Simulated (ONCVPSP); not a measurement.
**Hardness and transferability of assorted potentials**

Generated with ld1.x 7.5 (TM, RRKJ, ultrasoft, PAW), atompaw 4.2 or ONCVPSP 4.0.1. The cutoff is in Ry: for ld1.x and atompaw files where the sum of valence levels is converged to 10 mRy in a Bessel basis, for ONCV files where the hardest occupied wave has 1 mHa per electron of residual kinetic energy. The error is the largest all-electron minus pseudo excitation energy over each file’s own test configurations (ionisations up to +4, promotions, holes and added fractions of an electron), all of which were solved. The labels leave out finer settings (local radius, basis sizes, second energies), which also bear on the numbers. Spin-polarised tests are not counted. The rows are a selection from randomly drawn settings: files with unsolved tests, undetermined cutoffs or missed reference levels are left out.

A true bound ghost makes a file unfit for plane-wave use even where its test errors are small: the radial tests pick states by their node count and pass the ghost by.

| element | potential | cutoff (Ry) | largest error (meV) | bound ghosts |
| --- | --- | --- | --- | --- |
| B | ONCV, PBE, scalar-relativistic, rc 1.55/3.35 (sp), local smoothed, core correction yes, reference 2s2 2p1, qcut 3.8/3.6, projectors 2/3 | 18 | +484 | none |
| N | ONCV, LDA (Perdew-Wang 92), scalar-relativistic, rc 0.90/1.80/1.70 (spd), local smoothed, core correction yes, reference 2s2 2p3, qcut 6.9/6.3/6.5, projectors 3/2/2 | 61 | +1744 | s |
| Cl | ONCV, LDA (Perdew-Zunger), scalar-relativistic, rc 0.80/0.70 (sp), local smoothed, core correction yes, reference 2s2 2p6 3s2 3p5, qcut 11.8/24.2, projectors 2/2 | 397 | -585 | none |
| Sn | ONCV, PBE, fully relativistic, rc 1.15/1.45/1.30 (spd), local smoothed, core correction yes, reference 4s2 4p6 4d10 5s2, qcut 9.8/11.1/14.4, projectors 2/2/3 | 89 | -57 | none |
| W | ONCV, LDA (Perdew-Zunger), scalar-relativistic, rc 1.80/1.75/2.70/2.65 (spdf), local smoothed, core correction yes, reference 5s2 5p6 5d4 6s1.5, qcut 8.1/7.5/5.5/4.2, projectors 2/1/2/2 | 43 | -56 | none |
| Po | ONCV, LDA (Perdew-Zunger), scalar-relativistic, rc 1.35/1.20/1.65 (spd), local smoothed, core correction yes, reference 5s2 5p6 5d10 6s2 6p3.5, qcut 8.6/14.3/10.9, projectors 2/3/1 | 122 | -9.7 | none |

Task: Fill in the row for W: ONCV, PBE, scalar-relativistic, rc 2.70/3.65/2.00 (spd), local smoothed, core correction yes, reference 5d4 6s1.75 6p0.25, qcut 2.5/2/6.1, projectors 1/2/1.

Result: cutoff 28 Ry, largest error +21 meV, bound ghosts: s.

Task: Fill in the row for Rb: ONCV, LDA (Perdew-Wang 92), scalar-relativistic, rc 2.00/2.15/1.95/1.75 (spdf), local smoothed, core correction yes, reference 4s2 4p6, qcut 6.9/7.3/4.5/6.8, projectors 3/1/1/2.

Result: cutoff 29 Ry, largest error -17 meV, bound ghosts: none.

Task: Fill in the row for In: ONCV, PBE, fully relativistic, rc 1.50/1.40/1.50 (spd), local smoothed, core correction no, reference 4s2 4p6 4d10 5s1.5 5p1.5, qcut 7.9/9.2/9.1, projectors 2/2/2.

Result: cutoff 67 Ry, largest error -54 meV, bound ghosts: none.

Time and hardware: 9 timed runs behind this took 2.7 to 6.8 s of wall time each (median 4.2 s), on one thread (processor not recorded).
